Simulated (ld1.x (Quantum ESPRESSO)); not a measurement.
Varying the RRKJ potential for plutonium

Base potential:

Pu, norm-conserving RRKJ (Kleinman–Bylander form), made with ld1.x (Quantum ESPRESSO) 7.5 (PBE, scalar-relativistic). Core [Xe] 4f14 5d10, reference 5f6 6s2 6p6 6d0 7s1 7p0 (charge +1). Waves: 6s (bound): rc 1.90 bohr; 6d (bound, empty): rc 2.35 bohr; 5f (bound): rc 1.55 bohr; 6p (bound): rc 1.60 bohr. Local part: the p channel. Core correction: Bessel-smoothed model core inside 1.50 bohr. rho0 = 0.02.

Occupied shells without a wave of their own: 7s. They enter only through the test configuration that unscreens the potential, and ld1.x also counts them in the model core charge.

Cutoffs, loose and tight: the cutoffs (Ry, on a coarse ladder) from which the occupation-weighted sum of valence levels, in a spherical-Bessel basis at the reference potential, stays within 10 and 1 mRy of its value at 400 Ry. They do not see the model core or the augmentation charge, which bear on the density cutoff. Test errors are all-electron minus pseudo excitation energies from the reference, over the configurations 5f6 6s2 6p6 6d0 7s2 7p0; 5f6 6s2 6p6 6d0 7s0 7p0; 5f5 6s2 6p6 6d0 7s0 7p0; 5f6 6s2 6p6 6d0 7s1.5 7p0; 5f6 6s2 6p6 6d0 7s1 7p1; 5f6 6s2 6p6 6d1 7s0 7p0; 5f6 6s2 6p6 6d0 7s0 7p2. A dash means not determined; rows that change the core or the reference have their own tests. The largest error is taken over the tests solved by every variant that gives reliable tests at all: 5f5 6s2 6p6 6d0 7s0 7p0; 5f6 6s2 6p6 6d0 7s0 7p0; 5f6 6s2 6p6 6d0 7s1.5 7p0; 5f6 6s2 6p6 6d0 7s2 7p0; 5f6 6s2 6p6 6d1 7s0 7p0.

With those shells counted twice in exchange and correlation these files are broken, and their errors move erratically; no question is asked of them.

| change | outcome | cutoff, loose | cutoff, tight | bound ghosts | largest test error (meV) |
| --- | --- | --- | --- | --- | --- |
| base | generated | 90 Ry | 110 Ry | none | -414 |
| wave 6s (bound): rc 1.90 bohr becomes 6s (bound): rc 1.28 bohr | generated | 90 Ry | 120 Ry | none | -284 |
| wave 6s (bound): rc 1.90 bohr becomes 6s (bound): rc 1.46 bohr | generated | 90 Ry | 120 Ry | none | -247 |
| wave 6s (bound): rc 1.90 bohr becomes 6s (bound): rc 1.76 bohr | generated | 90 Ry | 110 Ry | none | -336 |
| wave 6s (bound): rc 1.90 bohr becomes 6s (bound): rc 2.18 bohr | generated, misses its reference levels by 0.22 eV | 90 Ry | 110 Ry | none | -590 |
| wave 6s (bound): rc 1.90 bohr becomes 6s (bound): rc 2.42 bohr | generated, misses its reference levels by 0.23 eV | 90 Ry | 110 Ry | none | -602 |
| wave 6s (bound): rc 1.90 bohr becomes 6s (bound): rc 2.66 bohr | generated | 90 Ry | 110 Ry | none | -363 |
| wave 6s (bound): rc 1.90 bohr becomes 6s (bound): rc 2.84 bohr | generated | 90 Ry | 110 Ry | none | -117 |

Reading the sweep of the s radius (base included, trends over the rows without a ghost): The loose cutoff stays near 90 Ry.

Time and hardware: 8 timed runs behind this took 3.4 to 5.1 s of wall time each (median 3.6 s), on one thread (processor not recorded).
